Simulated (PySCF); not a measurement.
## From orbital energies to the Hartree-Fock energy

System: CH3, charge -1, singlet, geometry from GFN2-xTB. Level: HF/def2-SVP run with PySCF. Sums are taken with unrounded values, so a last digit can differ.

Occupied orbital energies (Eh, each doubly occupied): -10.90350, -0.56794, -0.20629, -0.20629, -0.01422. One-electron energy -73.51700 Eh, nuclear repulsion 9.20363 Eh.

### Question
Work out the total energy, and say why twice the sum of orbital energies isn't the electronic energy.

### Answer
Twice the sum of the occupied levels is -23.79649 Eh. It holds the one-electron energy once and the electron-electron energy twice, since each pair is counted from both sides: 2Σε = E1 + 2 E2. So E2 = (-23.79649 - (-73.51700))/2 = 24.86026 Eh, and E = E1 + E2 + E_nuc = -39.45311 Eh. PySCF's converged energy is -39.45311 Eh.
